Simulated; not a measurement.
Values are calculated unless marked as measured or tabulated.
Species: the berkelium ion Bk91+. Configuration: [He] 2s2 2p2.

Level of theory: scalar-relativistic Kohn-Sham, exchange-only LDA, spin-polarised, spherical densities, point nucleus; open shells are filled with parallel spins first (spin-orbit coupling, left out, can overturn this in heavy ions) (a radial shooting solver on a logarithmic mesh with Libxc functionals).

Energy parts (eV):
part                   energy
total              -436187.04
kinetic             588090.62
electron-nucleus  -1034765.82
Hartree              13728.79
exchange             -3240.64

Orbitals (lengths in bohr, moments of r in powers of bohr):
orbital,occ.,eigenvalue (eV),<1/r>,<r>
1s up,1,-144382.7,136.3,0.01255
1s down,1,-144322.5,136.3,0.01254
2s up,1,-36041.02,33.07,0.05139
2s down,1,-35938.13,33.02,0.05144
2p up,2,-31427.06,26.69,0.04816
2p down,0,-31312.97,26.66,0.04823

The highest occupied level is 2p up at -31427 eV. The density falls to 0.001 e/bohr^3 at r = 0.23 bohr. Spin moment in Bohr magnetons: 2.

Timing: the run behind this needed 0.06 s of wall time on one thread (processor not recorded).
